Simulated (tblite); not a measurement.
C6H13NOSi.
Atom-mapped SMILES: `[H]/[N:5]=[CH:4]/[C@@H:3]([SiH2:2][CH3:1])[O:6][CH:7]1[CH2:8][CH2:9]1` (hydrogens: H10, H11, H12 on C1; H13, H14 on Si2; H15 on C3; H16 on C4; H17 on N5; H18 on C7; H19, H20 on C8; H21, H22 on C9)

Structure optimised with GFN2-xTB, isolated species.

Give the optimised bond lengths and angles.

```tsv
bond	length (pm)
C1–Si2	189.7
Si2–C3	192.9
C3–C4	147.5
C4=N5	125.9
C3–O6	142.3
O6–C7	139.1
C7–C8	149.3
C8–C9	150.2
C7–C9	150.3
C1–H10, C1–H11, C1–H12	108.6
Si2–H13	146.5
Si2–H14	146.6
C3–H15	109.6
C4–H16	110.0
N5–H17	101.8
C7–H18	108.9
C8–H19	107.9
C8–H20	107.9
C9–H21	107.9
C9–H22	107.9
```

Bonds in one row agree within 1 pm and their mean is given. A selection of angles:
```tsv
angle	degrees
Si2–C1–H10	111.6
H10–C1–H11	107.6
C1–Si2–C3	106.5
C1–Si2–H13	110.9
C1–Si2–H14	112.2
C3–Si2–H13	107.0
C3–Si2–H14	108.8
H13–Si2–H14	111.2
Si2–C3–C4	111.1
Si2–C3–O6	101.8
Si2–C3–H15	109.9
C4–C3–O6	113.1
C4–C3–H15	109.7
O6–C3–H15	111.1
C3–C4–N5	121.1
C3–C4–H16	113.6
N5–C4–H16	125.2
C4–N5–H17	115.3
C3–O6–C7	113.7
O6–C7–C8	117.3
O6–C7–C9	119.2
O6–C7–H18	113.8
C8–C7–C9	60.1
C8–C7–H18	118.8
C9–C7–H18	117.6
C7–C8–C9	60.2
C7–C8–H19	116.8
C7–C8–H20	118.3
C9–C8–H19	117.7
C9–C8–H20	119.0
H19–C8–H20	114.3
C8–C9–H21	118.8
C8–C9–H22	117.5
C7–C9–C8	59.6
C7–C9–H21	118.5
C7–C9–H22	117.4
H21–C9–H22	114.3
```

Torsions: C1–Si2–C3–C4 -173° (antiperiplanar); Si2–C3–C4–N5 90°; Si2–C3–O6–C7 -160° (antiperiplanar); C3–O6–C7–C8 152° (antiperiplanar); O6–C7–C8–C9 -110° (anticlinal); O6–C7–C9–C8 107° (anticlinal); H17–N5–C4–C3 -177° (antiperiplanar).

The 3-membered ring C7–C8–C9 has internal angles of 59.6° to 60.2°. The 2 C–Si bonds span 1.897 Å (C1–Si2, drawn single) to 1.929 Å (Si2–C3, drawn single), a spread of 0.032 Å. Si2 (SiH2 silicon) is tetrahedral (angles from 106.5° to 112.2°). The C–C distances run from 1.475 Å (C3–C4, drawn single) to 1.503 Å (C7–C9, drawn single), a spread of 0.028 Å. The 2 C–O bonds span 1.391 Å (O6–C7, drawn single) to 1.423 Å (C3–O6, drawn single), a spread of 0.032 Å. Of the pairs four or more bonds apart, C4···H18 is among the closest relative to their van der Waals radii: 2.88 Å, 99 % of the sum of Bondi's values.

Point group: C1 (no symmetry element, even within 0.4 Å). Its GFN2-xTB frequencies are all real (lowest 38 cm⁻¹). The numbers are those of one conformer. 3 starts were optimised and ended at 0.00, 0.53 and 1.83 kcal/mol (GFN2-xTB); the lowest of these is shown.

All values are computed, not measured.

Wall-clock times with 22 atoms in the input: GFN2-xTB harmonic vibrations run, 1.7 s; GFN2-xTB geometry optimisation, 2 s. They ran on one thread of Arm Neoverse N1. The times give a sense of scale, and aren't a controlled comparison. The hosts were shared with other jobs.
